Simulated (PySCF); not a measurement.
Job file and geometry (Å, from GFN2-xTB) of an NMR shielding run on `CC[O][GeH2][O][SiH2][GeH3]`, C2H12Ge2O2Si, GIAO PBE0/pcSseg-1 NMR shielding, non-relativistic, gas phase in PySCF 2.14.0, density-fitted response routines; density fitting, a coarse starting grid and PySCF grid level 2 are the driver's defaults:

```
$ OMP_NUM_THREADS=1 python probes_run.py task.json out

{"job": {"kind": "nmr", "xc": "PBE0", "basis": "pcSseg-1"}, "charge": 0, "multiplicity": 1}
C     -2.295157     1.026880    -0.468261
C     -1.676981    -0.349492    -0.285421
O     -1.148804    -0.443544     1.027200
Ge     0.010133    -1.571571     1.643647
O      1.339336    -1.657695     0.530017
Si     2.250916    -0.815503    -0.514282
Ge     1.730507     1.458095    -0.564653
H     -3.065448     1.188246     0.281318
H     -1.532979     1.795193    -0.352566
H     -2.735142     1.106155    -1.458865
H     -0.879377    -0.502910    -1.026411
H     -2.435952    -1.126929    -0.433685
H      0.426595    -0.921559     2.921627
H     -0.455575    -3.001784     1.690778
H      3.626732    -1.046858    -0.069828
H      1.992846    -1.431986    -1.820695
H      0.863081     1.911119    -1.710294
H      2.935095     2.343691    -0.724112
H      1.040371     2.049703     0.632826
```

Problem. Write the output of this run.

Solution. 
```
coarse grid: 71632 points
cycle   1  E = -4675.7864915785  dE = -6.378e-01  |g| = 1.569e+00  |ddm| = 4.073e+00
cycle   2  E = -4675.3238681669  dE =  4.626e-01  |g| = 2.175e+00  |ddm| = 2.450e+00
cycle   3  E = -4676.0286461938  dE = -7.048e-01  |g| = 3.535e-01  |ddm| = 1.918e+00
cycle   4  E = -4676.0494037866  dE = -2.076e-02  |g| = 9.440e-02  |ddm| = 2.961e-01
cycle   5  E = -4676.0502988954  dE = -8.951e-04  |g| = 2.107e-02  |ddm| = 6.959e-02
cycle   6  E = -4676.0503592302  dE = -6.033e-05  |g| = 1.027e-02  |ddm| = 2.105e-02
cycle   7  E = -4676.0503770540  dE = -1.782e-05  |g| = 1.584e-03  |ddm| = 8.040e-03
cycle   8  E = -4676.0503775492  dE = -4.953e-07  |g| = 4.911e-04  |ddm| = 1.792e-03
final grid: 147304 points
cycle   9  E = -4676.0504104840  dE = -5.678e-08  |g| = 5.738e-04  |ddm| = 1.668e-03
cycle  10  E = -4676.0504104542  dE =  2.975e-08  |g| = 7.130e-04  |ddm| = 8.581e-04
cycle  11  E = -4676.0504105336  dE = -7.932e-08  |g| = 1.056e-04  |ddm| = 5.115e-04
cycle  12  E = -4676.0504105354  dE = -1.874e-09  |g| = 9.192e-06  |ddm| = 7.464e-05
cycle  13  E = -4676.0504105354  dE =  1.819e-12  |g| = 4.964e-06  |ddm| = 1.218e-05
converged SCF energy = -4676.0504105354

GIAO shielding tensors (ppm)
atom      isotropic    diamagn.    paramagn.     s11        s22        s33       span
  0 C      165.681     248.860     -83.179    149.521    163.294    184.229     34.708
  1 C      122.478     246.907    -124.429     92.247    108.631    166.555     74.307
  2 O      277.541     405.899    -128.358    217.733    296.153    318.736    101.003
  3 Ge    1341.335    2756.780   -1415.445   1299.541   1328.809   1395.654     96.113
  4 O      315.358     404.625     -89.267    244.684    312.242    389.147    144.462
  5 Si     375.620     879.516    -503.897    311.854    348.687    466.318    154.464
  6 Ge    1721.774    2761.378   -1039.605   1692.804   1725.777   1746.740     53.936
  7 H       30.147      29.324       0.823     26.320     27.910     36.211      9.890
  8 H       30.030      32.720      -2.689     24.987     30.242     34.861      9.874
  9 H       30.735      29.445       1.290     26.998     27.385     37.821     10.823
 10 H       27.625      35.082      -7.458     23.839     28.476     30.560      6.721
 11 H       27.647      30.293      -2.646     22.336     27.131     33.473     11.137
 12 H       26.597      29.426      -2.829     20.590     20.767     38.434     17.844
 13 H       26.284      28.212      -1.928     19.164     20.919     38.770     19.606
 14 H       25.876      27.832      -1.956     21.203     24.840     31.584     10.382
 15 H       25.817      29.017      -3.200     21.850     24.607     30.995      9.145
 16 H       28.501      32.059      -3.558     21.738     24.289     39.477     17.739
 17 H       28.703      30.206      -1.504     21.922     22.610     41.576     19.654
 18 H       28.244      32.573      -4.329     21.649     24.678     38.405     16.755
```

Relativistic effects, spin–orbit coupling among them, are left out; they matter for Ge and for the light atoms bonded to it.

Size and cost of the density-fitted run: 234 basis functions, 110 s wall time on 1 thread of an Arm Neoverse N1, shared host; peak memory 1.1 GiB.
